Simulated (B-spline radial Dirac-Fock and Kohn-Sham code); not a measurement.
Conversion-electron coefficients: Bk, 2090 keV

Z = 97 (berkelium), transition energy 2090 keV. The computed values come from a B-spline atomic structure program: a Dirac-Hartree-Slater potential of the neutral atom with a Latter tail (no hole, which puts coefficients of high multipoles low close above an edge), finite nucleus with surface currents. Subshells that would emit electrons below 1 keV are left out, and so is internal pair formation.

```csv
subshell,electron energy (keV),E1,E2,E3,E4,M2
K,1958.44,0.00110,0.00296,0.00592,0.00991,0.0153
L1,2064.74,0.000168,0.000496,0.00108,0.00198,0.00284
L2,2065.63,1.49e-05,0.000100,0.000359,0.000898,0.000422
L3,2070.57,5.65e-06,1.14e-05,2.33e-05,4.70e-05,1.57e-05
M1,2083.45,3.97e-05,0.000119,0.000263,0.000490,0.000690
M2,2083.86,4.01e-06,2.73e-05,9.90e-05,0.000249,0.000116
M3,2085.02,1.60e-06,3.29e-06,6.76e-06,1.38e-05,4.55e-06
M4,2085.65,6.91e-09,2.45e-08,6.68e-08,2.61e-07,4.44e-08
M5,2085.87,2.00e-08,2.76e-08,4.37e-08,7.63e-08,2.49e-08
N1,2088.25,1.10e-05,3.31e-05,7.38e-05,0.000138,0.000193
N2,2088.44,1.12e-06,7.66e-06,2.78e-05,7.02e-05,3.25e-05
N3,2088.75,4.49e-07,9.25e-07,1.91e-06,3.91e-06,1.28e-06
N4,2089.05,2.24e-09,7.96e-09,2.17e-08,8.54e-08,1.45e-08
N5,2089.10,6.43e-09,8.90e-09,1.41e-08,2.47e-08,8.00e-09
N6,2089.49,2.73e-12,4.95e-12,1.06e-11,2.39e-11,4.39e-12
N7,2089.51,1.54e-11,1.94e-11,2.66e-11,3.88e-11,1.80e-11
total,,0.00135,0.00378,0.00789,0.0139,0.0197
```

**Question.** For a pure E3 transition, what fraction of decays emits a photon?

**Answer.** 1/(1 + α) = 0.992 with the total α = 0.00789; the total includes the outer subshells that are not listed, and pair formation is not counted.
